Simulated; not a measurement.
`C=CC[SiH](F)F` + `[Cl][Al]([Cl])[Cl]` → `F[SiH](F)Cl` + `C=C[CH2][Al]([Cl])[Cl]`  (redistribution)

Program: an electronic-structure code. Geometries: PBE0-D4/def2-TZVP. ΔE: electronic, gas phase. CCSD(T)/CBS is the MP2 limit (def2-TZVPP, def2-QZVPP) plus CCSD(T) − MP2 in def2-TZVPP, frozen cores. This one scheme is used for every species. Functionals use def2-TZVPP. One conformer a species, not always the lowest.

`C=CC[SiH](F)F`:

Cartesian coordinates in Å:
```
C -1.957 0.368 -0.458
C -1.045 -0.305 0.231
C 0.289 -0.726 -0.293
Si 1.630 0.377 0.362
F 1.628 0.326 1.951
F 3.050 -0.155 -0.116
H -1.803 0.634 -1.499
H -2.894 0.669 -0.006
H -1.244 -0.547 1.272
H 0.317 -0.675 -1.386
H 0.527 -1.756 -0.005
H 1.503 1.788 -0.052
```

`[Cl][Al]([Cl])[Cl]`:

Cartesian coordinates in Å:
```
Cl -1.860 -0.233 0.875
Al 0.000 0.000 0.000
Cl 1.222 -1.645 -0.286
Cl 0.638 1.878 -0.589
```

`F[SiH](F)Cl`:

Z-matrix (Å, degrees):
```
Si
F 1 1.577
Cl 1 2.018 2 109.0
F 1 1.577 2 107.6 3 118.1
H 1 1.465 2 109.8 3 -122.4
```

`C=C[CH2][Al]([Cl])[Cl]`:

Z-matrix (Å, degrees):
```
C
C 1 1.486
Al 1 2.302 2 57.1
C 1 1.346 2 125.1 3 67.0
H 1 1.088 2 116.4 3 -101.9
H 2 1.090 1 113.9 3 -109.3
H 2 1.085 1 114.2 3 120.3
Cl 3 2.094 1 122.2 2 100.1
Cl 3 2.092 1 107.2 2 -118.9
H 4 1.082 1 121.0 2 -171.9
H 4 1.086 1 121.8 2 11.3
```

```json
{"level": "BLYP-D4", "ΔE (kJ/mol)": "54.5"}
{"level": "PBE0-D4", "ΔE (kJ/mol)": "45.8"}
{"level": "HF/def2-SVP", "ΔE (kJ/mol)": "81.8"}
{"level": "HF/def2-TZVPP", "ΔE (kJ/mol)": "73.1"}
```

Task: What does CCSD(T)/CBS give? (Estimate.)

Result: Computed: +53.5 kJ/mol. The listed levels differ from it by 1.0, -7.7, 28.3, 19.6 kJ/mol.

Largest T1 diagnostic among the species: 0.011.

The D4 term adds −4.1 kJ/mol with B3LYP and −2.3 kJ/mol with PBE0; it sums over pairs of atoms, weighted by their polarisabilities, and B3LYP, whose exchange is more repulsive, gets the larger term. In def2-TZVPP, CCSD(T) changes the Hartree–Fock value by −20.1 kJ/mol (the triples alone add −4.3 kJ/mol) and MP2 changes it by −25.2 kJ/mol. Leaving LDA and LC-ωPBE aside and taking each functional with its dispersion term where it has one, the values, not all of them listed here, spread over 15.9 kJ/mol, from PBE-D4 to BHLYP-D4. LDA lies −10.1 kJ/mol from PBE without D4.

B3LYP here is the variant with VWN-RPA as its local correlation; programs differ in this.

CCSD(T)/CBS has its own doubt, a few kJ/mol and more with outer-core shells, so smaller differences from it don't rank the levels.

Wall times of runs on species here (4 to 12 atoms): LC-wPBE/def2-TZVPP single point (2 runs), 0.5 to 6 s each on 4 threads; PBE-D4/def2-TZVPP single point (4 runs), 0.5 to 5.5 s each on 2 to 4 threads; BHLYP-D4/def2-TZVPP single point (4 runs), 0.6 to 8 s each on 2 to 4 threads; CCSD(T)/def2-QZVPP single point, 31 s on 4 threads; MP2/def2-QZVPP single point (3 runs), 15 to 53 s each on 2 to 4 threads; CCSD(T)/def2-TZVPP single point (4 runs), 3.9 s to 9.8 min each on 2 to 4 threads. They ran on various AMD EPYC and Arm Neoverse processors (where recorded). Some hosts were shared, so the times are rough. The program was a development build.
